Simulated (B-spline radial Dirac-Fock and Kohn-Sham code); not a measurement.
# Th: photoemission with 319 eV photons

System: atomic thorium, configuration [Rn] 6d2 7s2.

The run's input, task.json:

```json
{"items": [{
  "Z": 90,
  "q": 0,
  "cfg": [[1, 0, 2], [2, 0, 2], [2, 1, 6], [3, 0, 2], [3, 1, 6], [3, 2, 10], [4, 0, 2], [4, 1, 6], [4, 2, 10], [4, 3, 14], [5, 0, 2], [5, 1, 6], [5, 2, 10], [6, 0, 2], [6, 1, 6], [6, 2, 2], [7, 0, 2]],
  "A": 232,
  "rrms": 5.7848,
  "do": ["binding", "quiet", "photo"],
  "hv": [26.0, 41.2, 54.4, 69.4, 176.0, 210.0, 260.0, 319.0, 363.0, 816.0, 1400.0, 2070.0, 3670.0, 3680.0, 6990.0, 7370.0, 7680.0, 12300.0, 13100.0, 15800.0, 32900.0, 36800.0, 86500.0, 137000.0]
}]}
```

Launch: `python xray_run.py task.json out`

Model: a relativistic central-field model (Hartree-Slater potential of the initial state, Latter tail, multipole expansion of the photon field, Dirac-Fock thresholds). Program: an atomic code on a B-spline grid. The asymmetry parameter β is from the dipole term alone. Kinetic energies are from the vacuum level. Open shells are spread statistically over j, without multiplet splitting.

```
subshell  electrons  binding (eV)  kinetic (eV)  σ (kb)      β
      5s          2         307.0         12.00    53.5   0.54
   5p1/2          2         244.3         74.66    69.9   0.59
   5p3/2          4         198.1         120.9       ?      ?
   5d3/2          4         103.0         216.0    80.5  -0.77
   5d5/2          6         96.13         222.9     141  -0.58
      6s          2         53.65         265.4    19.2   1.27
   6p1/2          2         33.56         285.4    12.7   0.00
   6p3/2          4         25.46         293.5    42.8   0.24
   6d3/2        0.8          5.38         313.6    2.00  -0.60
   6d5/2        1.2          5.05         314.0    3.27  -0.18
      7s          2          5.41         313.6    2.50   1.36
```

Problem. What are σ and β for 5p3/2?

Solution. σ = 203 kb, the largest of all subshells and 32 % of the total, and β = -0.35.

Run: 6.2 s of CPU time on 1 thread of Intel(R) Xeon(R) Platinum 8488C (shared host), peak memory 0.51 GiB.

Values without a named source are computed, but for edge energies of neutral atoms, which are taken from tables.
